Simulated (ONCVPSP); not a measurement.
**U, ONCV: configuration errors across variants**

- Element: U
- Generator: ONCVPSP 4.0.1
- Type: optimised norm-conserving Vanderbilt (ONCV)
- Functional: LDA (Perdew-Wang 92)
- Relativity: scalar-relativistic
- Frozen core: [Xe] 4f14
- Valence charge: 24
- Reference configuration: 5d10 5f2.5 6s2 6p6 6d1.5 7s2
- Partial waves: 6s+7s: rc 2.65 bohr, ncon 4, nbas 8, qcut 5.5 1/bohr, 2 projectors; 6p: rc 2.70 bohr, ncon 4, nbas 9, qcut 5.7 1/bohr, 2 projectors, debl 1.3 Ha; 5d+6d: rc 1.55 bohr, ncon 4, nbas 8, qcut 12.2 1/bohr, 3 projectors, debl 2.3 Ha; 5f: rc 1.25 bohr, ncon 4, nbas 9, qcut 9.3 1/bohr, 3 projectors, debl 0.6 Ha
- Local potential: polynomial inside 1.05 bohr (lpopt 5, dvloc0 0 Ha)
- Core correction: polynomial model core, fcfact 0.55

All-electron excitation energies from the reference (eV): (1) 5d10 5f3 6s2 6p6 6d1 7s2 -0.801; (2) 5d10 5f3 6s2 6p6 6d1 7s1 6.124; (3) 5d10 5f3 6s2 6p6 6d1 7s0 18.463; (4) 5d10 5f3 6s2 6p6 6d0 7s2 4.774.

2 further variants failed, have other tests or too few solved ones, and are left out.

A true bound ghost makes a file unfit for plane-wave use even where its test errors are small: the radial tests pick states by their node count and pass the ghost by.

Errors AE − PS in meV (a dash: test not solved or not reliable):

| change | (1) | (2) | (3) | (4) | bound ghosts | GHOST(+) flags above zero |
| --- | --- | --- | --- | --- | --- | --- |
| base | -17 | -17 | -19 | -24 | s, p | f |
| all radii but the core radius scaled by about 0.79 (s 2.10, p 2.14, d 1.22, f 0.98 bohr); local potential polynomial inside 0.84 bohr (lpopt 5, dvloc0 0 Ha) | -27 | -29 | -32 | -29 | s, p, f | s |
| all radii but the core radius scaled by about 0.84 (s 2.24, p 2.28, d 1.30, f 1.06 bohr); local potential polynomial inside 0.88 bohr (lpopt 5, dvloc0 0 Ha) | -24 | -26 | -28 | -27 | s, p, f | s |
| all radii but the core radius scaled by about 0.93 (s 2.46, p 2.50, d 1.44, f 1.16 bohr); local potential polynomial inside 0.98 bohr (lpopt 5, dvloc0 0 Ha) | -20 | -20 | -22 | -25 | s, p, f | s, f |
| all radii but the core radius scaled by about 1.07 (s 2.84, p 2.90, d 1.66, f 1.34 bohr); local potential polynomial inside 1.12 bohr (lpopt 5, dvloc0 0 Ha) | -15 | -15 | -17 | -22 | s, p, f | none |

(1) Give the same row for: all radii but the core radius scaled by about 1.15 (s 3.04, p 3.10, d 1.78, f 1.44 bohr); local potential polynomial inside 1.20 bohr (lpopt 5, dvloc0 0 Ha).

## Answers

(1) -16, -15, -17, -26; bound ghosts: s, p, f; GHOST(+) flags above zero: none.

Run times: 6 timed runs behind this took 12 to 14 s of wall time each (median 12 s), on one thread (processor not recorded).
